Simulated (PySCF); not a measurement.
These are TPSSh-D3(BJ)/def2-TZVP // BP86-D3(BJ)/def2-SVP (PySCF) values and carry that method's errors. Isolated molecules, 0 K electronic values unless said otherwise. 

Reference species: [Zr(Cl)(CH3)3] (neutral, multiplicity 1).

* **mean distance from the central atom to its bonded neighbours**: 2.252 Å
* **coordination number**: 4
* **HOMO–LUMO gap**: 5.14 eV

Changed species: [Zr(CH3)4] (4 of 4 Cl replaced by CH3; the reference has 3 of 4 Cl replaced by CH3).

### Question
Give the shifts of the mean distance from the central atom to its bonded neighbours, coordination number and HOMO–LUMO gap.

### Answer
the mean distance from the central atom to its bonded neighbours decreases by 0.029 Å, to 2.223 Å; the coordination number stays essentially unchanged; the HOMO–LUMO gap increases by 0.33 eV, to 5.47 eV.
